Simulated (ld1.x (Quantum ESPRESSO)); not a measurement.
nitrogen (N) RRKJ: all-electron and pseudo phase curves

```json
{"Element": "N", "Generator": "ld1.x (Quantum ESPRESSO) 7.5", "Type": "norm-conserving RRKJ (Kleinman–Bylander form)", "Functional": "PBE", "Relativity": "non-relativistic", "Frozen core": "[He]", "Valence charge": "5", "Reference configuration": "2s2 2p2 (charge +1)", "Partial waves": "2p (bound): rc 1.95 bohr; 3d channel at -0.15 Ry: rc 1.36 bohr; 2s (bound): rc 0.95 bohr", "Local potential": "the s channel", "Core correction": "Bessel-smoothed model core, default radius (core density twice the valence density)", "rho0": "0.02"}
```

The phase is arctan(r·u′/u) with u = r·R(r), unwrapped; energies in Ry, scanned from -4 to 5 Ry. A pole is an energy at which the radial function vanishes at the test radius. The pseudo phase is shifted by a multiple of π to meet the all-electron one at the reference energy, and phase errors are pseudo minus all-electron; the curves can meet again beyond the range given. Levels narrower than the energy grid can be missing from the lists of poles.

```json
{"channel": "s", "radius (bohr)": "2.14", "reference energy (Ry)": "-2.38", "poles, all-electron": "-1.92", "poles, pseudo": "-1.92", "unbroken range about the reference energy with phases within 0.05 rad": "the whole range", "phase error 1 Ry above the reference energy (rad)": "-0.000"}
{"channel": "p", "radius (bohr)": "2.14", "reference energy (Ry)": "-1.52", "poles, all-electron": "-1.05", "poles, pseudo": "-1.04", "unbroken range about the reference energy with phases within 0.05 rad": "below 0.8", "phase error 1 Ry above the reference energy (rad)": "+0.008"}
{"channel": "d", "radius (bohr)": "2.14", "reference energy (Ry)": "-0.15", "poles, all-electron": "3.70", "poles, pseudo": "3.70", "unbroken range about the reference energy with phases within 0.05 rad": "the whole range", "phase error 1 Ry above the reference energy (rad)": "+0.000"}
```

Phases in the s channel:

| E (Ry) | all-electron | pseudo |
| --- | --- | --- |
| -4.00 | 1.224 | 1.224 |
| -3.52 | 1.137 | 1.137 |
| -3.04 | 0.886 | 0.885 |
| -2.56 | -0.630 | -0.630 |
| -2.08 | -1.493 | -1.493 |
| -1.60 | -1.667 | -1.667 |
| -1.12 | -1.756 | -1.756 |
| -0.64 | -1.827 | -1.828 |
| -0.16 | -1.904 | -1.905 |
| 0.32 | -2.005 | -2.008 |
| 0.80 | -2.164 | -2.171 |
| 1.28 | -2.462 | -2.481 |
| 1.76 | -3.049 | -3.089 |
| 2.24 | -3.751 | -3.789 |
| 2.72 | -4.157 | -4.179 |
| 3.20 | -4.359 | -4.374 |
| 3.68 | -4.473 | -4.484 |
| 4.16 | -4.547 | -4.556 |
| 4.64 | -4.598 | -4.606 |

Time and hardware: the calculation behind this took 0.76 s of wall time on one thread (processor not recorded).
